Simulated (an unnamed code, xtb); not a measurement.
## Two isomers of C6H3BN2

Structure I: `N#CC1=CBC=C1C#N`, a singlet. Structure II: `N#CB1C=CC=C1C#N`, a singlet. Both are isolated molecules in the gas phase, relaxed with B3LYP-D3(BJ)/def2-SVP.

Runs give these differences E(II) − E(I): GFN2-xTB +21.3 kJ/mol; HF/STO-3G −66.8 kJ/mol (at GFN2-xTB geometries); r2SCAN-D4/def2-SVP −67.3 kJ/mol (at GFN2-xTB geometries).

Problem. Estimate which is lower in electronic energy at CCSD(T)/def2-SVP + ΔMP2/def2-TZVPP, and by roughly how much.

Solution. The CCSD(T)/def2-SVP + ΔMP2/def2-TZVPP calculation puts structure II lower, by 68.0 kJ/mol.

Level by level:

```
                             level               geometry  E(II) − E(I) (kJ/mol)  departure from the last row (kJ/mol)  job, with rough time for the two
                          GFN2-xTB               GFN2-xTB                   +21.3                                 +89.3                      optimisation
                         HF/STO-3G               GFN2-xTB                   −66.8                                  +1.3              single point, 0.74 s
                r2SCAN-D4/def2-SVP               GFN2-xTB                   −67.3                                  +0.7               single point, 4.4 s
             B3LYP-D3(BJ)/def2-SVP  B3LYP-D3(BJ)/def2-SVP                   −66.1                                  +1.9                optimisation, 55 s
                       HF/def2-SVP  B3LYP-D3(BJ)/def2-SVP                   −76.5                                  −8.5           part of the CCSD(T) run
                      MP2/def2-SVP  B3LYP-D3(BJ)/def2-SVP                   −62.6                                  +5.5           part of the CCSD(T) run
                  CCSD(T)/def2-SVP  B3LYP-D3(BJ)/def2-SVP                   −65.2                                  +2.8                      single point
CCSD(T)/def2-SVP + ΔMP2/def2-TZVPP  B3LYP-D3(BJ)/def2-SVP                   −68.0                                                   single point, 1.7 min
```

As drawn, II has 1 C–B, 1 C–H in place of 1 C–C, 1 B–H.

GFN2-xTB puts the two in the other order. The largest departure from CCSD(T)/def2-SVP + ΔMP2/def2-TZVPP is that of GFN2-xTB, 89.3 kJ/mol. The last row adds to CCSD(T) the change of the MP2 difference between the two basis sets, here −2.8 kJ/mol.

With thermal terms from frequencies at re-optimised GFN2-xTB minima (ideal gas, soft modes damped towards free rotors, one conformer each, 298.15 K, 1 atm): the zero-point term adds +3.9 kJ/mol; ΔH is −64.1 and ΔG −66.1 kJ/mol.

The correlated steps freeze 9 core orbitals. Programs: unnamed code, xtb 6.7.1; the last row on 2 threads of Intel(R) Xeon(R) Platinum 8375C CPU @ 2.90GHz (Ice Lake) on a shared host.
